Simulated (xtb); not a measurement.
The aim was a calculation of Cl, charge -1, singlet, atoms displaced at random by about 0.06 Å a coordinate with GFN2-xTB (xtb).

Input for xtb:
```
$ xtb mol.xyz --gfn 2 --chrg -1 --uhf 0 --opt --alpb dmmf --json

# file mol.xyz
1

Cl    -0.00818537     0.07072492     0.06129080
```

Output, abridged:

```
   ID    Z sym.   atoms
    1   17 Cl     1

           -------------------------------------------------
          |                Calculation Setup                |
           -------------------------------------------------

########################################################################
[ERROR] Program stopped due to fatal error
-2- Could not setup defaults
-1- solv_model_loadInternalParam: solvent: 'dmmf' is not parametrized
########################################################################
```

### Question
What went wrong, and how is it mended?

### Answer
The solvent name is misspelt. The program stops before any SCF cycle: `-1- solv_model_loadInternalParam: solvent: 'dmmf' is not parametrized`. Mend: a solvent from the ALPB list, or none as in the mended run.
```diff
-$ xtb mol.xyz --gfn 2 --chrg -1 --uhf 0 --opt --alpb dmmf --json
+$ xtb mol.xyz --gfn 2 --chrg -1 --uhf 0 --opt --json
```
The mended run converges to -4.78513 Eh.
